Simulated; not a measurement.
Reactions of `[CH3][AlH][C]1(O)BC1`.

Calculated with an electronic-structure code (gas phase, PBE0-D4/def2-TZVP geometries, no zero-point term in ΔE). CCSD(T)/CBS adds triple-zeta CCSD(T) − MP2 to the extrapolated MP2 energy (def2 sets, frozen cores). This one scheme is used for every species. Functionals use def2-TZVPP. For Ga, Ge outer-core shells are correlated without core-valence functions, which leaves a few kJ/mol of doubt a bond. Scalar relativity is left out up to krypton. One conformer a species, not always the lowest. Close contacts that the SMILES don't draw, and that count in the energies: S···Al 2.50 Å in `[CH3][AlH][CH2]S`; S···Al 2.56 Å in `[CH3][AlH][O]CS`.

```tsv
reaction	CCSD(T)/CBS(def2) (kJ/mol)
`[CH3][AlH][C]1(O)BC1` + `O[SiH2][SiH3]` → `[CH3][AlH][O][SiH2][SiH3]` + `OC1BC1`	-152
`[CH3][AlH][C]1(O)BC1` + `N=C=O` → `[CH3][AlH][N]=C=O` + `OC1BC1`	-137
`[CH3][AlH][C]1(O)BC1` + `CO[CH2][GaH2]` → `[CH3][AlH][CH2][GaH2]` + `COC1(O)BC1`	?
`[CH3][AlH][C]1(O)BC1` + `COCS` → `[CH3][AlH][CH2]S` + `COC1(O)BC1`	-28
`[CH3][AlH][C]1(O)BC1` + `C[O][GeH3]` → `[CH3][AlH][GeH3]` + `COC1(O)BC1`	46
`[CH3][AlH][C]1(O)BC1` + `CC` → `C[CH2][AlH][CH3]` + `OC1BC1`	?
`[CH3][AlH][C]1(O)BC1` + `F[SiH2]O[SiH3]` → `[CH3][AlH][O][SiH3]` + `OC1([SiH2]F)BC1`	?
`[CH3][AlH][C]1(O)BC1` + `F[SiH2]S[SiH3]` → `[CH3][AlH][S][SiH3]` + `OC1([SiH2]F)BC1`	-55
`[CH3][AlH][C]1(O)BC1` + `F[SiH2]C[SiH2]F` → `[CH3][AlH][CH2][SiH2]F` + `OC1([SiH2]F)BC1`	-1
`[CH3][AlH][C]1(O)BC1` + `OCS` → `[CH3][AlH][O]CS` + `OC1BC1`	-149
```

Fill in the missing values. (Best estimate.)

The calculation gave: `[CH3][AlH][C]1(O)BC1` + `CO[CH2][GaH2]` → `[CH3][AlH][CH2][GaH2]` + `COC1(O)BC1`: -72.1 kJ/mol; `[CH3][AlH][C]1(O)BC1` + `CC` → `C[CH2][AlH][CH3]` + `OC1BC1`: +35.0 kJ/mol; `[CH3][AlH][C]1(O)BC1` + `F[SiH2]O[SiH3]` → `[CH3][AlH][O][SiH3]` + `OC1([SiH2]F)BC1`: -31.5 kJ/mol.

Largest T1 diagnostic: 0.018, for `N=C=O`.

Wall times of runs on species here (4 to 14 atoms): PBE0-D4/def2-TZVPP single point (24 runs), 0.65 to 7.5 s each on 2 to 4 threads; PBE0-D4/def2-TZVP vibrational analysis (17 runs), 16 s to 8.5 min each on 2 to 4 threads, plus one NVIDIA H100 GPU for one of the runs. They ran on various AMD EPYC, Arm Neoverse and Intel Xeon processors (where recorded). Some hosts and some GPUs were shared, so the times are rough. The program was a development build.
